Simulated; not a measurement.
Consider the redistribution: `C[CH2][Al]([CH3])[F]` + `FCO[SiH3]` → `[CH3][Al]([F])[CH2]F` + `CCO[SiH3]`.

Gas-phase electronic energies from the program, PBE0-D4/def2-TZVP geometries. CBS: MP2 limit from def2 TZ/QZ plus the TZ coupled-cluster correction, frozen cores. Functionals use def2-TZVPP. B3LYP here is the variant with VWN-RPA as its local correlation; programs differ in this. One conformer a species, not always the lowest.

Question: Is it downhill or uphill in electronic energy at CCSD(T)/CBS, and by how much? (An estimate is asked.)

Answer: the program gave: Uphill: ΔE = +40.6 kJ/mol.

Question: What do these levels give: r2SCAN-D4, PBE0-D4, ωB97X-V, PBE, r2SCAN, PBE0, B3LYP, HF/def2-TZVPP, MP2/def2-TZVPP, CCSD/def2-TZVPP, HF/CBS(def2), MP2/CBS(def2)? (Best estimate.)

Answer: the program gave: r2SCAN-D4 42.6, PBE0-D4 42.4, ωB97X-V 40.4, PBE 39.1, r2SCAN 42.4, PBE0 41.7, B3LYP 35.9, HF/def2-TZVPP 39.7, MP2/def2-TZVPP 46.1, CCSD/def2-TZVPP 42.3, HF/CBS(def2) 39.0, MP2/CBS(def2) 43.5 kJ/mol.

Largest T1 diagnostic among the species: 0.012.

In def2-TZVPP, CCSD(T) changes the Hartree–Fock value by +3.4 kJ/mol (the triples alone add +0.9 kJ/mol) and MP2 changes it by +6.4 kJ/mol.

Wall times of runs on species here (9 to 13 atoms): PBE0-D4/def2-TZVPP single point (4 runs), 1.9 to 3.4 s each; PBE0-D4/def2-TZVP vibrational analysis (3 runs), 2 to 3.3 min each. They ran on 2 to 4 threads of Arm Neoverse V1 or Arm Neoverse V2 (where recorded). Some hosts were shared with other jobs. The program was a development build.
